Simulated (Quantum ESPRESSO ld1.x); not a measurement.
Species: Fr55+. Configuration: [Ar] 3d10 4s2 4p2 (the NIST ground configuration). Method: non-relativistic Kohn-Sham, LDA (Slater exchange, VWN5 correlation), spin-unpolarised, spherical densities, point nucleus; relativity is left out, which matters for an element this heavy; computed with ld1.x of Quantum ESPRESSO 7.5. Some entries of the table are withheld. Estimate them.

orbital  occ.  eigenvalue (hartree)  <r^2> (bohr^2)
1s          2            -3397.0258       0.0004042
2s          2             -673.8039             (1)
2p          6             -654.9529        0.004563
3s          2             -243.8124         0.03625
3p          6             -235.0498         0.03301
3d         10             -219.0341         0.02489
4s          2             -122.9094             (2)
4p          2             -118.9826          0.1287

Answer. 
(1) 2s <r^2> (bohr^2): 0.006209
(2) 4s <r^2> (bohr^2): 0.1320

The run behind this took 0.83 s (wall time) on one thread (processor not recorded).
